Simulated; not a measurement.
Np II, configuration [Rn] 5f4 6d1 7s1. All-electron calculation, Dirac Kohn-Sham, SOGGA, spin-unpolarised, spherical densities, finite nucleus; open shells fill j = l - 1/2 first; Fermi nuclear charge, rms radius 5.7436 fm. Program: a radial shooting solver on a logarithmic mesh with Libxc functionals.

Spin-orbit splittings of the eigenvalues, e(l+1/2) - e(l-1/2), with zeta = 2 splitting/(2l+1) and mean radii in bohr:

| shell | occ. | splitting (eV) | zeta (eV) | <r> j=l-1/2 | <r> j=l+1/2 |
|---|---|---|---|---|---|
| 2p | 6 | 4037 | 2691 | 0.04495 | 0.05531 |
| 3p | 6 | 932.6 | 621.7 | 0.1359 | 0.1546 |
| 3d | 10 | 188.2 | 75.29 | 0.1332 | 0.1387 |
| 4p | 6 | 244.6 | 163.0 | 0.3126 | 0.3494 |
| 4d | 10 | 44.85 | 17.94 | 0.3457 | 0.3567 |
| 4f | 14 | 11.80 | 3.371 | 0.3449 | 0.3503 |
| 5p | 6 | 58.73 | 39.16 | 0.6790 | 0.7583 |
| 5d | 10 | 8.736 | 3.495 | 0.8470 | 0.8751 |
| 5f | 4 | 0.9590 | 0.2740 | 1.389 | 1.435 |
| 6p | 6 | 9.565 | 6.377 | 1.611 | 1.852 |
| 6d | 1 | 0.6135 | 0.2454 | 2.843 | 2.992 |
| 7p | 0 | 0.9693 | 0.6462 | 4.565 | 5.184 |

The run behind this needed 0.21 s on one thread (processor not recorded).
